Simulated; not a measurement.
The nobelium ion No2+, 100 electrons, occupied as [Hg] 5f14 6p5.5 7p0.5 (fractional occupations, a model configuration).

All-electron calculation, scalar-relativistic Kohn-Sham, SCAN, spin-polarised, spherical densities, finite nucleus; open shells are filled with parallel spins first (spin-orbit coupling, left out, can overturn this in heavy ions); meta-GGA in the generalised Kohn-Sham scheme; Fermi nuclear charge, rms radius 5.9 fm (estimated from 0.836 A^(1/3) + 0.57 fm). Program: a radial shooting solver on a logarithmic mesh with Libxc functionals.

Energy parts (eV):
part                       energy
total                  -994460.29
kinetic                1229030.85
electron-nucleus      -2570988.63
Hartree                 363074.27
exchange-correlation    -15576.78

Orbitals (lengths in bohr, moments of r in powers of bohr; r(90%) holds 90 % of the orbital's charge):
orbital	occ.	eigenvalue (eV)	r(90%)
1s up	1	-150107.9	0.0218
1s down	1	-150107.9	0.0218
2s up	1	-29301.18	0.0765
2s down	1	-29301.16	0.0765
2p up	3	-23323.17	0.0770
2p down	3	-23323.14	0.0770
3s up	1	-7661.504	0.186
3s down	1	-7661.484	0.186
3p up	3	-6035.239	0.199
3p down	3	-6035.219	0.199
3d up	5	-4841.483	0.188
3d down	5	-4841.461	0.188
4s up	1	-2083.758	0.386
4s down	1	-2083.730	0.386
4p up	3	-1553.770	0.426
4p down	3	-1553.747	0.426
4d up	5	-1096.605	0.450
4d down	5	-1096.574	0.450
4f up	7	-641.5974	0.451
4f down	7	-641.5629	0.451
5s up	1	-495.7201	0.769
5s down	1	-495.7334	0.769
5p up	3	-325.5205	0.880
5p down	3	-325.6055	0.880
5d up	5	-167.2315	1.04
5d down	5	-167.2941	1.04
5f up	7	-24.4280	1.66
5f down	7	-24.2656	1.66
6s up	1	-81.8837	1.73
6s down	1	-81.6509	1.73
6p up	3	-44.1959	2.23
6p down	2.5	-43.9027	2.23
7p up	0.5	-11.4611	5.94

The highest occupied level is 7p up at -11.461 eV. The spin density at the nucleus is 3.58 e/bohr^3 (1s -1.10, 2s 0.62, 3s 2.22, 4s 2.50, 5s 12.73, 6s -13.39). The density falls to 0.001 e/bohr^3 at r = 3.94 bohr. The electron density at the nucleus is 1.636e+07 e/bohr^3 (large components only). Spin moment in Bohr magnetons: 1. Summed over all electrons, <r^2> = 58.80 bohr^2, which gives a Langevin (diamagnetic) susceptibility term of -46.6 x 10^-6 cm^3/mol.

Empty levels of this run are not shown, since the potential may be unsettled where no density lies.

Run time: the calculation behind this took 0.33 s (wall time) on one thread (processor not recorded).
